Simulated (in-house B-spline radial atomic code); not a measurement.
## The dubnium ion Db⁵⁺: [Xe] 4f14 5d9 5f14 6s2 6p6 7g1 (an excited or competing configuration)

All numbers are computed (Dirac-Hartree-Fock, average of configuration; Fermi nucleus of rms radius 5.95995 fm) with an all-electron radial atomic-structure program (B-spline basis), not measured.

Screening seen three ways: the hydrogenic charge with the same mean radius, Z_r = [3n² - l(l+1)]/(2<r>), the one with the same energy, Z_e = n√(-2ε), and Slater's rules. Values are occupation-weighted means over j. An effective charge above Z reflects the relativistic contraction of the inner shells.

| shell | electrons | ε (eV) | <r> (bohr) | Z_r | Z_e | Slater |
| --- | --- | --- | --- | --- | --- | --- |
| 1s | 2 | -162120 | 0.01106 | 135.62 | 109.16 | 104.70 |
| 2s | 2 | -32223 | 0.04546 | 131.99 | 97.33 | 100.85 |
| 2p | 6 | -26165 | 0.04407 | 113.45 | 87.71 | 100.85 |
| 3s | 2 | -8623.5 | 0.1194 | 113.07 | 75.53 | 93.75 |
| 3p | 6 | -6944.3 | 0.1256 | 99.53 | 67.78 | 93.75 |
| 3d | 10 | -5424.2 | 0.1174 | 89.43 | 59.90 | 83.85 |
| 4s | 2 | -2472.5 | 0.2569 | 93.43 | 53.92 | 77.25 |
| 4p | 6 | -1911.3 | 0.2795 | 82.28 | 47.41 | 77.25 |
| 4d | 10 | -1344 | 0.2923 | 71.84 | 39.76 | 65.85 |
| 4f | 14 | -841.84 | 0.2803 | 64.22 | 31.46 | 54.45 |
| 5s | 2 | -668.4 | 0.5189 | 72.27 | 35.05 | 47.35 |
| 5p | 6 | -480.41 | 0.5849 | 62.40 | 29.71 | 47.35 |
| 5d | 9 | -281.42 | 0.6753 | 51.09 | 22.74 | 34.20 |
| 6s | 2 | -167.34 | 1.1 | 49.10 | 21.04 | 16.20 |
| 6p | 6 | -114.07 | 1.317 | 40.26 | 17.37 | 16.20 |
| 5f | 14 | -105.48 | 0.8594 | 36.66 | 13.92 | 23.45 |
| 7g | 1 | -10.156 | 10.3 | 6.17 | 6.05 | - |

The least bound orbital is 7g7/2 at -10.15 eV, and it is also the most diffuse (<r> = 10.31 bohr). The part-filled 5d shell lies below the filled 5f shell in orbital energy.

Spin-orbit splittings of the orbital energies (j = l + 1/2 above j = l - 1/2 when positive): 2p 7578 eV, 3p 1820 eV, 3d 332.8 eV, 4p 509.9 eV, 4d 88.06 eV, 4f 24.85 eV, 5p 137.1 eV, 5d 20.58 eV, 6p 27.87 eV, 5f 3.707 eV, 7g -0.008808 eV.

For the 1s electron the small component carries 17.5 % of the norm, the zero-frequency Breit interaction raises the level by 822.8 eV, self-energy by 616.3 eV, and vacuum polarisation lowers it by 191 eV.

Cost: the run behind this took 1.9 s of wall time on one thread (processor not recorded).
